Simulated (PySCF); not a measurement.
A PySCF script (with the pyscf-properties extension) for the NMR shieldings of `C[Se][Cu]<-[PH3]`, CH₆CuPSe, on a PBE0-D3(BJ)/def2-SVP geometry:

```python
import basis_set_exchange as bse
import numpy as np
from pyscf import gto, dft
from pyscf.prop import nmr

atoms = """
Cu    0.310282   -0.798516    0.190542
P     0.337509   -0.872273    2.391060
H     0.999385    0.148018    3.124586
H     0.941640   -1.987382    3.028571
H    -0.878841   -0.869927    3.124702
Se    0.323739   -0.794316   -2.069517
C    -0.377474    1.016765   -2.384173
H    -1.388173    1.133864   -1.970638
H    -0.427191    1.163647   -3.472074
H     0.283785    1.783370   -1.958661
"""
names = {"Cu": "pcSseg-2", "P": "pcSseg-1", "H": "pcSseg-1", "Se": "pcSseg-1", "C": "pcSseg-1"}
basis = {el: gto.basis.parse(bse.get_basis(n, elements=[el], fmt="nwchem")) for el, n in names.items()}
mol = gto.M(atom=atoms, basis=basis, charge=0, verbose=0)
mf = dft.RKS(mol, xc="PBE")
mf.grids.level = 2
mf.grids.alignment = dft.numint.BLKSIZE   # the property module wants whole blocks of grid points
mf.conv_tol = 1e-9
mf.kernel()

calc = nmr.RKS(mf)   # GIAO
sigma = calc.kernel()   # uncoupled for a functional without exact exchange
for i, s in enumerate(sigma):   # ppm
    w = np.linalg.eigvalsh((s + s.T) / 2)
    print("%2d %-2s iso %8.1f  s11 %8.1f  s22 %8.1f  s33 %8.1f" % (i, mol.atom_pure_symbol(i), w.mean(), *w))
```

Question: Give the expected output.

Answer: 
```
 0 Cu iso    920.6  s11    281.0  s22    377.9  s33   2102.9
 1 P  iso    543.0  s11    538.1  s22    540.8  s33    550.2
 2 H  iso     27.5  s11     22.4  s22     24.0  s33     36.2
 3 H  iso     27.6  s11     22.7  s22     24.0  s33     36.2
 4 H  iso     27.5  s11     22.3  s22     23.9  s33     36.3
 5 Se iso   1791.9  s11   1644.7  s22   1683.8  s33   2047.2
 6 C  iso    174.3  s11    166.8  s22    168.7  s33    187.4
 7 H  iso     29.2  s11     22.1  s22     27.5  s33     37.9
 8 H  iso     29.9  s11     23.5  s22     26.8  s33     39.5
 9 H  iso     29.2  s11     22.1  s22     27.5  s33     37.9
```

These numbers come from an equivalent density-fitted implementation of the same equations, which agrees with the script to about 0.01 ppm for H and up to a few tenths of a ppm for heavy atoms, so last digits may differ.

Question: Turn these shieldings into chemical shifts. Referencing at the same level of theory: 31P (σref 295.64) against H3PO4; 1H (σref 31.20) and 13C (σref 180.03) against TMS; Me2Se for 77Se (σref 1669.66).

Answer: Averaging equivalent atoms: P 1: -247.4; H 2/3/4: 3.65; H 7/8/9: 1.79; Se 5: -122; C 6: 5.7 ppm. No reference was computed at this level for Cu. Experimental scales use liquid or dissolved standards, which lie at an offset from isolated H3PO4.

Relativistic effects, spin–orbit coupling among them, are left out; they matter for Se and for the light atoms bonded to it.

Size and cost of the density-fitted run: 185 basis functions, 36 s wall time on 1 thread of an Arm Neoverse V1, shared host; peak memory 1.1 GiB.
